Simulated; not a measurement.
A set of 12 reactions (group exchange), with CCSD(T)/CBS values in kJ/mol:

| reaction | ΔE |
| --- | --- |
| `CO/C=C\[SeH]` + `[F][InH2]` → `[F][InH][SeH]` + `C=COC` | -166.8 |
| `NB1OC1F` + BH₃ → `BB1OC1F` + NH₃ | 96.4 |
| `C/C=C(\O)[SiH3]` + `O=C[SiH2][SiH3]` → `O=C[SiH2][SiH2][SiH3]` + `C/C=C/O` | -18.5 |
| `BS[SiH3]` + `C[SiH2]C(N)F` → `BS[SiH2][SiH2]C` + `NCF` | -27.9 |
| `C[SiH]([GaH2])[GeH2][GeH3]` + `[SiH3][GeH3]` → `[GeH3][SiH2][GeH2][GeH3]` + `C[SiH2][GaH2]` | 5.0 |
| `[GeH3][SiH2][GeH2][SiH2][GeH2][GeH3]` + SiH₄ → `[SiH3][GeH2][SiH2][GeH2][GeH3]` + `[SiH3][GeH3]` | 10.4 |
| `ClB[TeH]` + `COC(=S)SC` → `COC(=S)[TeH]` + `CSBCl` | -4.9 |
| `S[S][In]([Br])[Br]` + `CCC` → `[CH3][In]([Br])[Br]` + `CCSS` | 73.3 |
| `B[SiH]1BS1` + CH₄ → `C[SiH]1BS1` + BH₃ | 6.0 |
| `NB(F)Br` + `[GeH3][CH2]CBr` → `NB(F)[CH2][GeH3]` + `BrCBr` | 92.1 |
| `N[SiH](Cl)Br` + `CO[SiH2]N` → `N[SiH2]O[SiH](N)Cl` + `CBr` | -73.6 |
| `COC(=S)[TeH]` + BH₃ → `B[TeH]` + `COC=S` | -109.3 |

Isolated molecules relaxed with PBE0-D4/def2-TZVP; ΔE leaves out vibrations. CCSD(T)/CBS is the MP2 limit (def2-TZVPP, def2-QZVPP) plus CCSD(T) − MP2 in def2-TZVPP, frozen cores. This one scheme is used for every species. Double bonds are as drawn, so ΔE can hold a change between cis and trans. Functionals use def2-TZVPP. B3LYP here is the variant with VWN-RPA as its local correlation; programs differ in this. Elements past krypton have def2 core potentials. For Br, Ga, Ge, In, Se, Te outer-core shells are correlated without core-valence functions, which leaves a few kJ/mol of doubt a bond. Scalar relativity is left out up to krypton. Each species was taken in one conformer, which may not be the lowest.

Q: Give the mean, mean absolute and largest difference (level minus CCSD(T)/CBS, kJ/mol) for: PBE-D4, r2SCAN-D4, B3LYP-D4, ωB97X-V, ωB97M-V, PBE, r2SCAN, MP2/def2-TZVPP, CCSD/def2-TZVPP, CCSD(T)/def2-TZVPP, HF/def2-QZVPP, SCS-MP2/def2-QZVPP, HF/CBS(def2), MP2/CBS(def2). (Estimate.)

A: the program gave:
```csv
level,mean,mean absolute,largest
PBE-D4,0.6,6.7,19.1
r2SCAN-D4,0.8,3.2,11.3
B3LYP-D4,1.5,3.0,8.7
ωB97X-V,0.1,3.3,8.6
ωB97M-V,0.7,3.5,6.7
PBE,-0.4,8.0,19.9
r2SCAN,0.6,3.5,11.6
MP2/def2-TZVPP,1.7,4.0,9.2
CCSD/def2-TZVPP,-0.6,3.0,-11.1
CCSD(T)/def2-TZVPP,0.0,2.5,8.3
HF/def2-QZVPP,-1.0,8.9,18.2
SCS-MP2/def2-QZVPP,1.3,3.6,-9.0
HF/CBS(def2),-1.0,8.9,18.2
MP2/CBS(def2),1.7,3.9,10.0
```

The largest T1 diagnostic in the set is 0.020, for `B[SiH]1BS1` (customary mark 0.02).

CCSD(T)/CBS is a level of theory with its own doubt, and the functionals carry their triple-zeta basis error, so these figures describe this set and don't rank the functionals.

Wall times of runs on species here (4 to 20 atoms): PBE-D4/def2-TZVPP single point (44 runs), 0.3 to 7 s each on 2 to 6 threads, plus one NVIDIA H100 GPU for 6 of the runs; B97M-V/def2-TZVPP single point (33 runs), 1 to 18 s each on 2 to 6 threads, plus one NVIDIA H100 GPU for 4 of the runs; CCSD(T)/def2-QZVPP single point (8 runs), 4.6 s to 7.5 min each on 2 threads, plus one NVIDIA H100 GPU for 2 of the runs; PBE0-D4/def2-TZVP vibrational analysis (31 runs), 1.7 s to 5.2 min each on 2 to 4 threads, plus one NVIDIA H100 GPU for 3 of the runs. They ran on various AMD EPYC, Arm Neoverse and Intel Xeon processors (where recorded). Some hosts and some GPUs were shared, so the times are rough. The program was a development build.
